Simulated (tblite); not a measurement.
C5H14N2Si.
Structure used (GFN2-xTB), in Å, numbered top down from 1:
```
atom  x, y, z in Å
C1    -1.7838    1.7105    0.0086
C2    -1.4222    0.4032   -0.6978
C3    -0.8435   -0.6011    0.2677
C4    -1.8639   -1.4027    1.0294
N5     0.3595   -0.8755    0.5465
N6     1.5075   -0.3526    0.0665
C7     2.6180   -1.1463    0.5723
Si8    1.8373    0.8621   -1.1366
H9    -0.9083    2.1364    0.4936
H10   -2.1717    2.4343   -0.7054
H11   -2.5424    1.5371    0.7685
H12   -2.3250   -0.0239   -1.1419
H13   -0.7157    0.6085   -1.5028
H14   -1.3679   -2.0430    1.7520
H15   -2.4407   -2.0223    0.3432
H16   -2.5564   -0.7435    1.5501
H17    2.8271   -1.9962   -0.0825
H18    2.3472   -1.5267    1.5558
H19    3.5133   -0.5357    0.6540
H20    1.0988    2.0834   -0.8248
H21    3.2716    1.1121   -1.0138
H22    1.5511    0.4012   -2.5034
```

All values are computed: GFN2-xTB (tblite) harmonic vibrations without scaling, gas phase. This tight-binding method is rough: wavenumbers can miss measured ones by several per cent, in bad cases by 10 to 20. Modes of hydrogen on silicon can be 10 to 20 % off. One conformer, not necessarily the lowest.

Harmonic wavenumbers (cm⁻¹): 27.5, 56.7, 113.8, 131.2, 160.5, 175.7, 185.7, 225.6, 238.2, 282.1, 335.3, 351.3, 408.6, 554.8, 555.8, 577.3, 616.8, 680.7, 788.6, 795.9, 817.6, 836.5, 839.7, 972.6, 1007.7, 1023.3, 1041.5, 1077.7, 1083.9, 1099.7, 1163.5, 1209.4, 1242.3, 1251.6, 1311.4, 1388.1, 1404.9, 1408.4, 1469.0, 1470.8, 1477.5, 1482.5, 1492.0, 1501.0, 1505.6, 1737.9, 2187.2, 2270.7, 2281.7, 2944.6, 2962.8, 2996.1, 2997.2, 3014.2, 3020.0, 3023.8, 3027.8, 3032.8, 3039.1, 3065.2.

A = 2261, B = 1205, C = 851.7 MHz; mass 130.093 u (most abundant isotopes); point group C1, symmetry number 1.

Q: What is the zero-point energy?

A: ½Σν̃ = 39721 cm⁻¹ = 475.16 kJ/mol.

Q: Give the ideal-gas entropy at 273.15 K and 1 bar in the rigid-rotor, harmonic-oscillator model (classical rotation).

A: Translation 167.75, rotation 121.57, vibration 140.67: S = 430.0 J/(mol K).

Q: And Cp and H(273.15 K) − H(0)?

A: Cp = 171.80 J/(mol K), of which vibrations give 138.54 (their classical limit is 60 R = 498.9); H(273.15 K) − H(0) = 28.97 kJ/mol without the zero-point energy, 19.89 from vibrations.

Q: Which modes carry the vibrational entropy at 273.15 K?

A: 27.5 cm⁻¹: 24.39; 56.7 cm⁻¹: 18.39; 113.8 cm⁻¹: 12.69; 131.2 cm⁻¹: 11.55; 160.5 cm⁻¹: 9.95; 175.7 cm⁻¹: 9.25 J/(mol K); the other 54 give 54.44 together.

Q: Blend soft modes into free rotors: weight 1/[1 + (100 cm⁻¹/ν̃)⁴] for the oscillator and the rest for a rotor with moment μB/(μ + B), μ = h/(8π²ν), B = 10⁻⁴⁴ kg m². What vibrational entropy results?

A: 128.45 J/(mol K) in place of 140.67, which changes −T·S at 273.15 K by +3.34 kJ/mol.

Hindered rotation and anharmonicity are outside this model. Other conformers, if any are populated, would add a mixing term that is left out. The structure is chiral; the term R ln 2 for an equal mix with its mirror image is left out.

Hardware: one thread, Arm Neoverse V1 (aarch64), shared host with 32 logical CPUs at a one-minute load of 25. Cost: 1.0 s wall. The figure is for the frequency step alone.
